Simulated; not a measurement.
`OB[CH2][AlH2]` and `OBC[SiH3]` differ in one atom or group.

PBE0-D4/def2-TZVP geometries, multiplicity 1. Each molecule was computed in one conformer, which needn't be the lowest.

| property | `OB[CH2][AlH2]` |
| --- | --- |
| HOMO–LUMO gap (PBE0/def2-TZVPP) / eV | 6.46 |
| HOMO–LUMO gap (ωB97M-V/def2-TZVPP) / eV | 10.27 |
| ideal-gas entropy at 298 K and 1 bar (rigid rotor, harmonic PBE0-D4/def2-TZVP) / J/(mol·K) | 333 |
| HOMO energy (PBE/def2-TZVPP) / eV | -6.65 |
| HOMO energy (ωB97M-V/def2-TZVPP) / eV | -10.09 |
| HOMO–LUMO gap (PBE/def2-TZVPP) / eV | 4.43 |

(1) What does the change do to each property? (Estimate.)

## Answers

(1) Computed: 
```json
{"property": "HOMO–LUMO gap (PBE0/def2-TZVPP) / eV", "`OBC[SiH3]`": "8.38", "shift": "1.92"}
{"property": "HOMO–LUMO gap (ωB97M-V/def2-TZVPP) / eV", "`OBC[SiH3]`": "12.53", "shift": "2.26"}
{"property": "ideal-gas entropy at 298 K and 1 bar (rigid rotor, harmonic PBE0-D4/def2-TZVP) / J/(mol·K)", "`OBC[SiH3]`": "326", "shift": "-7"}
{"property": "HOMO energy (PBE/def2-TZVPP) / eV", "`OBC[SiH3]`": "-7.15", "shift": "-0.50"}
{"property": "HOMO energy (ωB97M-V/def2-TZVPP) / eV", "`OBC[SiH3]`": "-10.82", "shift": "-0.73"}
{"property": "HOMO–LUMO gap (PBE/def2-TZVPP) / eV", "`OBC[SiH3]`": "6.03", "shift": "1.60"}
```

With PBE0 the HOMO falls by 0.65 eV and the LUMO rises by 1.27 eV, so the gap widens by about 1.92 eV. PBE moves the HOMO by -0.50 eV and ωB97M-V by -0.73 eV. The zero-point energy changes by 32.7 kJ/mol with +3 modes.

Positive LUMOs are unbound, so they and the gaps depend on the basis.

Wall times of runs on species here (10 to 11 atoms): PBE0-D4/def2-TZVPP single point (2 runs), 3.6 to 3.9 s each; B97M-V/def2-TZVPP single point (2 runs), 11 to 13 s each; wB97M-V/def2-TZVPP single point (2 runs), 15 s each; PBE0-D4/def2-TZVP relaxation (2 runs), 91 s to 2.3 min each; PBE0-D4/def2-TZVP vibrational analysis (2 runs), 2.6 to 3.4 min each. They ran on 2 threads of Arm Neoverse V1 or Intel Xeon Platinum 8259CL. The hosts were shared, so the times are rough. The program was a development build.
